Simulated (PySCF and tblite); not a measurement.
Results of a calculation; reference values are marked as such.
System: C5H8OS, numbered as in [CH3:1][C:2](=[O:3])/[CH:4]=[C:5](\[CH3:6])[SH:7].

For the rotation about the C2–C4 bond (torsion C1–C2–C4–C5 from -180° to -28°, rising): electronic barrier 8.98 kcal/mol, zero-point change -0.61 kcal/mol, thermal and entropy terms at 350 K a further 0.29 kcal/mol (symmetry numbers apart). The minimum is Cs, the saddle C1. Geometries: GFN2-xTB; energies: BP86/pcSseg-1 + D3(BJ); zero-point and thermal terms from GFN2-xTB harmonic modes (soft modes blended into free rotors). Rate constants are transition-state-theory values, counting equivalent paths, without tunnelling. Programs: tblite and PySCF.

Q: How many equivalent paths lead out of the minimum?

A: 2: the symmetry number of the minimum is 1, that of the saddle displaced along its mode 1, and the displaced saddle is chiral while the minimum is not, which doubles the count.

Q: Work out the rate at 350 K.

A: ΔG‡ = 8.66 kcal/mol; k_B T/h = 7.3×10¹² s⁻¹; exp(−ΔG‡/RT) = 3.9×10⁻⁶; times 2 gives k = 5.7×10⁷ s⁻¹. Wigner's tunnelling factor for the 58i cm⁻¹ mode would be 1.00.

Run time: the calculation behind this (15 atoms in its input) needed 1.8 min of wall time on one thread of Arm Neoverse V1, with a peak memory of 0.63 GiB. The host was shared with other jobs.
